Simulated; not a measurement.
Results of a calculation; reference values are marked as such.
The oxygen ion O2+, 6 electrons, occupied as [He] 2s2 2p2.

Code: a radial shooting solver on a logarithmic mesh with Libxc functionals. Model: scalar-relativistic Kohn-Sham, LDA (Slater exchange, VWN5 correlation), spin-polarised, spherical densities, point nucleus; open shells are filled with parallel spins first.

Energy parts (hartree):
total: -72.76563
kinetic: 72.59225
electron-nucleus: -165.24321
Hartree: 26.75911
exchange-correlation: -6.87379

Orbitals (lengths in bohr, moments of r in powers of bohr; <r^-3> diverges for s and p1/2; r(90%) holds 90 % of the orbital's charge):
orbital  occ.  eigenvalue (hartree)     <r>  r(90%)  <r^-3>
1s up       1             -20.36851  0.2008   0.360       -
1s down     1             -20.29369  0.2001   0.358       -
2s up       1              -2.19458   1.025    1.61       -
2s down     1              -2.03013   1.050    1.65       -
2p up       2              -1.65928  0.9857    1.64   7.435
2p down     0              -1.48566   1.029    1.72   6.957

The highest occupied level is 2p up at -45.151 eV. Summed over all electrons, <r^2> = 5.091 bohr^2, which gives a Langevin (diamagnetic) susceptibility term of -4.03 x 10^-6 cm^3/mol.

Run time: the run behind this took 0.07 s of wall time on one thread (processor not recorded).
